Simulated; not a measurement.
Born–Oppenheimer molecular dynamics of CH₈ClNSi (12 atoms, charge 0, multiplicity 1). It starts at the highest image of a converged band, a first-order saddle point between two minima.

Level of theory: RKS PBE/def2-SVP.

```yaml
ensemble: NVE (velocity Verlet)
time_step: 0.5 fs
steps_asked: 200
starting_velocities_drawn_for: 100 K
seed: 7656
```

Frames 1 fs apart, positions in Å, forces in eV/Å.

Velocities at 0.0 fs (Å/ps):

```
Si -1.80 -0.19 0.50
N 1.93 0.83 4.12
C 2.32 3.80 -1.38
H -3.14 -2.50 -2.80
H -7.25 13.32 -10.92
H 10.98 6.46 -10.43
H 2.20 -9.95 -1.42
Cl -0.10 -1.07 -0.68
H -6.65 8.10 4.68
H 1.27 -12.17 -6.81
H 15.08 -16.48 0.25
H -13.24 -0.58 -3.28
```

```xyz
12
Properties=species:S:1:pos:R:3:forces:R:3 time_fs=0.0 energy_less_start_eV=0.000 T=100
Si -0.897 0.904 0.685 0.00 0.00 0.01
N -0.043 -0.695 0.119 0.00 0.00 0.00
C 0.596 -0.618 -1.215 0.00 0.00 0.00
H -2.190 0.695 -0.093 0.00 0.00 0.00
H -0.277 2.127 0.104 0.00 0.00 0.00
H -1.273 0.831 2.125 0.00 0.00 0.00
H 0.763 -0.636 0.883 0.00 0.00 0.01
Cl 1.667 0.686 1.794 0.00 0.00 0.00
H -0.658 -1.519 0.212 0.00 0.00 0.00
H 1.407 0.132 -1.130 0.00 0.00 0.00
H -0.130 -0.310 -1.993 0.00 0.00 0.00
H 1.037 -1.595 -1.490 0.00 0.00 0.01
12
Properties=species:S:1:pos:R:3:forces:R:3 time_fs=1.0 energy_less_start_eV=0.012 T=91
Si -0.899 0.903 0.685 0.17 0.22 -0.33
N -0.041 -0.694 0.124 -0.02 0.07 -0.18
C 0.598 -0.614 -1.217 -0.04 -0.50 0.33
H -2.193 0.692 -0.096 0.04 -0.01 0.03
H -0.284 2.140 0.093 -0.08 -0.18 0.09
H -1.262 0.837 2.115 -0.08 -0.02 0.24
H 0.765 -0.646 0.882 0.01 0.04 0.04
Cl 1.667 0.685 1.793 0.01 0.01 0.01
H -0.665 -1.511 0.217 0.01 -0.05 -0.04
H 1.408 0.120 -1.136 0.25 0.26 0.04
H -0.116 -0.326 -1.993 -0.35 0.22 -0.27
H 1.024 -1.596 -1.494 0.09 -0.06 0.04
12
Properties=species:S:1:pos:R:3:forces:R:3 time_fs=2.0 energy_less_start_eV=0.038 T=71
Si -0.901 0.903 0.685 0.30 0.39 -0.61
N -0.039 -0.693 0.128 -0.05 0.12 -0.35
C 0.600 -0.611 -1.218 -0.09 -0.89 0.57
H -2.196 0.690 -0.099 0.07 -0.02 0.07
H -0.293 2.151 0.083 -0.14 -0.33 0.16
H -1.252 0.844 2.107 -0.15 -0.03 0.44
H 0.767 -0.656 0.881 0.02 0.07 0.08
Cl 1.667 0.684 1.792 0.02 0.03 0.02
H -0.671 -1.504 0.221 0.03 -0.08 -0.08
H 1.412 0.110 -1.143 0.42 0.44 0.08
H -0.104 -0.340 -1.996 -0.61 0.40 -0.45
H 1.011 -1.597 -1.496 0.17 -0.09 0.07
12
Properties=species:S:1:pos:R:3:forces:R:3 time_fs=3.0 energy_less_start_eV=0.060 T=54
Si -0.902 0.903 0.686 0.40 0.51 -0.79
N -0.037 -0.692 0.131 -0.08 0.14 -0.50
C 0.603 -0.608 -1.218 -0.16 -1.07 0.62
H -2.198 0.687 -0.100 0.09 -0.03 0.09
H -0.302 2.160 0.075 -0.17 -0.42 0.21
H -1.243 0.850 2.103 -0.19 -0.03 0.56
H 0.770 -0.665 0.880 0.02 0.11 0.10
Cl 1.667 0.683 1.792 0.04 0.04 0.03
H -0.677 -1.497 0.224 0.06 -0.10 -0.11
H 1.420 0.105 -1.148 0.43 0.48 0.10
H -0.099 -0.350 -2.002 -0.66 0.48 -0.43
H 1.001 -1.599 -1.498 0.23 -0.11 0.11
12
Properties=species:S:1:pos:R:3:forces:R:3 time_fs=4.0 energy_less_start_eV=0.067 T=49
Si -0.904 0.904 0.686 0.43 0.55 -0.81
N -0.035 -0.691 0.135 -0.11 0.15 -0.61
C 0.605 -0.606 -1.218 -0.22 -1.01 0.46
H -2.200 0.684 -0.101 0.09 -0.05 0.11
H -0.313 2.164 0.068 -0.16 -0.45 0.23
H -1.236 0.855 2.105 -0.21 -0.04 0.57
H 0.772 -0.673 0.881 0.01 0.14 0.11
Cl 1.666 0.682 1.791 0.05 0.06 0.04
H -0.683 -1.491 0.227 0.10 -0.10 -0.13
H 1.432 0.104 -1.153 0.26 0.36 0.10
H -0.099 -0.356 -2.013 -0.51 0.48 -0.20
H 0.992 -1.602 -1.500 0.26 -0.08 0.13
12
Properties=species:S:1:pos:R:3:forces:R:3 time_fs=5.0 energy_less_start_eV=0.067 T=49
Si -0.905 0.904 0.685 0.42 0.52 -0.67
N -0.033 -0.690 0.138 -0.14 0.14 -0.70
C 0.607 -0.605 -1.218 -0.27 -0.82 0.18
H -2.200 0.680 -0.101 0.08 -0.06 0.12
H -0.326 2.164 0.064 -0.12 -0.41 0.22
H -1.231 0.861 2.112 -0.19 -0.03 0.45
H 0.775 -0.679 0.883 0.00 0.17 0.11
Cl 1.666 0.681 1.790 0.07 0.07 0.04
H -0.688 -1.486 0.228 0.13 -0.09 -0.15
H 1.446 0.106 -1.157 -0.02 0.14 0.10
H -0.104 -0.358 -2.026 -0.22 0.41 0.15
H 0.986 -1.606 -1.499 0.26 -0.04 0.15
12
Properties=species:S:1:pos:R:3:forces:R:3 time_fs=6.0 energy_less_start_eV=0.070 T=46
Si -0.906 0.904 0.685 0.36 0.41 -0.41
N -0.032 -0.689 0.140 -0.14 0.13 -0.75
C 0.608 -0.605 -1.218 -0.29 -0.58 -0.10
H -2.200 0.676 -0.100 0.06 -0.07 0.12
H -0.339 2.160 0.062 -0.05 -0.31 0.17
H -1.228 0.866 2.123 -0.16 -0.03 0.25
H 0.778 -0.684 0.886 -0.03 0.20 0.10
Cl 1.666 0.680 1.790 0.08 0.08 0.05
H -0.691 -1.482 0.228 0.16 -0.08 -0.16
H 1.460 0.110 -1.159 -0.31 -0.09 0.09
H -0.112 -0.355 -2.037 0.08 0.31 0.49
H 0.983 -1.610 -1.498 0.25 0.03 0.16
12
Properties=species:S:1:pos:R:3:forces:R:3 time_fs=7.0 energy_less_start_eV=0.079 T=40
Si -0.908 0.905 0.684 0.27 0.25 -0.08
N -0.030 -0.688 0.142 -0.14 0.11 -0.78
C 0.610 -0.605 -1.218 -0.28 -0.39 -0.28
H -2.199 0.671 -0.098 0.02 -0.08 0.11
H -0.353 2.153 0.061 0.04 -0.15 0.10
H -1.226 0.870 2.136 -0.12 -0.03 0.00
H 0.780 -0.687 0.890 -0.06 0.22 0.07
Cl 1.666 0.679 1.789 0.10 0.09 0.06
H -0.693 -1.478 0.226 0.17 -0.08 -0.16
H 1.471 0.113 -1.161 -0.53 -0.27 0.09
H -0.118 -0.349 -2.044 0.31 0.22 0.72
H 0.982 -1.614 -1.495 0.22 0.09 0.14
12
Properties=species:S:1:pos:R:3:forces:R:3 time_fs=8.0 energy_less_start_eV=0.085 T=35
Si -0.909 0.906 0.683 0.18 0.06 0.26
N -0.029 -0.686 0.144 -0.12 0.11 -0.78
C 0.611 -0.606 -1.218 -0.27 -0.28 -0.32
H -2.198 0.666 -0.094 -0.02 -0.09 0.09
H -0.367 2.144 0.062 0.14 0.03 0.02
H -1.226 0.875 2.150 -0.07 -0.02 -0.23
H 0.782 -0.688 0.894 -0.09 0.24 0.03
Cl 1.666 0.678 1.788 0.11 0.10 0.06
H -0.694 -1.476 0.223 0.17 -0.08 -0.14
H 1.477 0.114 -1.162 -0.63 -0.35 0.09
H -0.122 -0.342 -2.043 0.42 0.14 0.80
H 0.982 -1.617 -1.490 0.19 0.14 0.12
12
Properties=species:S:1:pos:R:3:forces:R:3 time_fs=9.0 energy_less_start_eV=0.083 T=36
Si -0.909 0.907 0.682 0.09 -0.14 0.56
N -0.027 -0.685 0.144 -0.09 0.11 -0.77
C 0.612 -0.606 -1.218 -0.25 -0.27 -0.20
H -2.197 0.659 -0.090 -0.06 -0.09 0.08
H -0.379 2.136 0.063 0.23 0.22 -0.08
H -1.226 0.879 2.161 -0.04 -0.02 -0.42
H 0.783 -0.686 0.899 -0.11 0.24 0.00
Cl 1.666 0.677 1.788 0.12 0.11 0.07
H -0.692 -1.474 0.218 0.15 -0.09 -0.12
H 1.478 0.111 -1.163 -0.58 -0.31 0.09
H -0.122 -0.332 -2.036 0.39 0.10 0.72
H 0.985 -1.619 -1.485 0.15 0.15 0.07
12
Properties=species:S:1:pos:R:3:forces:R:3 time_fs=10.0 energy_less_start_eV=0.073 T=44
Si -0.910 0.908 0.682 0.02 -0.31 0.76
N -0.026 -0.683 0.145 -0.08 0.10 -0.75
C 0.613 -0.607 -1.218 -0.23 -0.36 0.06
H -2.197 0.652 -0.085 -0.10 -0.09 0.06
H -0.390 2.131 0.063 0.30 0.37 -0.15
H -1.227 0.883 2.168 -0.01 -0.02 -0.54
H 0.783 -0.682 0.903 -0.12 0.23 -0.03
Cl 1.666 0.676 1.787 0.13 0.12 0.08
H -0.690 -1.473 0.213 0.12 -0.11 -0.08
H 1.472 0.105 -1.162 -0.39 -0.17 0.10
H -0.118 -0.322 -2.021 0.24 0.09 0.48
H 0.989 -1.619 -1.478 0.12 0.14 0.02
12
Properties=species:S:1:pos:R:3:forces:R:3 time_fs=11.0 energy_less_start_eV=0.064 T=51
Si -0.911 0.908 0.682 -0.02 -0.41 0.84
N -0.025 -0.681 0.145 -0.08 0.09 -0.72
C 0.613 -0.608 -1.218 -0.21 -0.51 0.42
H -2.197 0.643 -0.079 -0.12 -0.08 0.04
H -0.397 2.128 0.061 0.34 0.44 -0.19
H -1.228 0.887 2.171 0.00 -0.02 -0.57
H 0.782 -0.676 0.908 -0.11 0.21 -0.06
Cl 1.667 0.675 1.787 0.14 0.14 0.09
H -0.686 -1.473 0.206 0.09 -0.12 -0.04
H 1.463 0.098 -1.160 -0.10 0.05 0.12
H -0.112 -0.311 -2.002 -0.01 0.12 0.13
H 0.995 -1.618 -1.472 0.09 0.09 -0.05
```

Of the whole run (100 fs, mean temperature of the second half 61 K): The conserved energy stayed within 0.057 meV per atom of its start (net change 0.035 meV per atom), so the integration is sound. A run of 0.1 ps of so small a system gives no equilibrium averages. The orbitals stay closed-shell, which can raise the energy where a bond breaks towards radicals; this wasn't checked here.

Run time: 11 min on 2 threads of Arm Neoverse N1, with other jobs on the host, peak memory 0.14 GiB.
